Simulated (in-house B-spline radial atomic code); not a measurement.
A run on Bk that did not converge. Method: scalar-relativistic (X2C) BHandHLYP, spin-polarised, spherical fractional occupations, Fermi nucleus of rms radius 5.81532 fm; computed with an all-electron radial atomic-structure program (B-spline basis).

Command:
```bash
python run_scf.py task.json out
```
Settings (nuclear radius in fm, mass in u):
```
Z                97
configuration    [Rn] 5f9 7s2
hamiltonian      x2c
method           bhandhlyp
spin_polarised   True
nucleus          fermi
rms_radius       5.81532
atomic_mass      247.07031
speed_of_light   137.035999084
```

First and last ten iterations of the last attempt (damped for 15 steps, keeping 80 % of the old Fock matrix, then DIIS):
```
 iter        energy (Eh)    residual
    1      -32057.719654    1.78e+00
    2      -32072.408992    6.66e-01
    3      -32079.148998    5.01e-01
    4      -32082.868825    3.47e-01
    5      -32084.872429    2.34e-01
    6      -32085.924572    1.57e-01
    7      -32086.464568    1.07e-01
    8      -32086.737935    7.28e-02
    9      -32086.876799    5.47e-02
   10      -32086.949091    4.15e-02
  111      -32086.226110    7.55e-02
  112      -32086.204062    7.65e-02
  113      -32087.039749    7.62e-03
  114      -32087.046914    1.84e-03
  115      -32087.047022    1.75e-03
  116      -32087.047401    3.35e-04
  117      -32087.047393    4.35e-04
  118      -32087.047408    2.85e-04
  119      -32087.047419    6.18e-05
  120      -32087.047418    8.10e-05
 not converged after 120 iterations
```

The smallest residual met was 6.2e-05; the threshold is about 1e-06. No energy from this run should be used. Run time, properties included: 6.9 s on 1 thread of Arm Neoverse V1 (shared host).
